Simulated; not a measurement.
Pt, 78 electrons, occupied as [Xe] 4f14 5d9 6s1 (the NIST ground configuration). Method: scalar-relativistic Kohn-Sham, LDA (Slater exchange, Perdew-Wang correlation), spin-polarised, spherical densities, point nucleus; open shells are filled with parallel spins first (spin-orbit coupling, left out, can overturn this in heavy ions); computed with a radial shooting solver on a logarithmic mesh with Libxc functionals.

Normalised radial functions P(r) = r R(r), r in bohr:

```
   r/bohr * 4f down (the largest magnitude, 1.4, reaches the edge; | marks zero)
 0.001012 *
 0.001382 *
 0.001873 *
 0.002538 *
  0.00344 *
 0.004662 *
  0.00637 *
 0.008633 *
   0.0117 *
  0.01586 *
  0.02166 *
  0.02936 *
  0.03979 |*
  0.05392 | *
  0.07308 |   *
  0.09984 |        *
   0.1353 |                 *
   0.1834 |                              *
   0.2485 |                                            *
   0.3395 |                                                      *
   0.4601 |                                                     *
   0.6236 |                                          *
   0.8452 |                          *
    1.145 |            *
    1.565 |   *
    2.121 |*
    2.874 *
    3.895 *
    5.322 *
    7.212 *
    9.775 *
```

4f down: eigenvalue -70.382 eV, 0 radial nodes, <r> = 0.516 bohr, 90 % of the charge inside 0.833 bohr.

The calculation behind this needed 0.42 s (wall time) on one thread (processor not recorded).
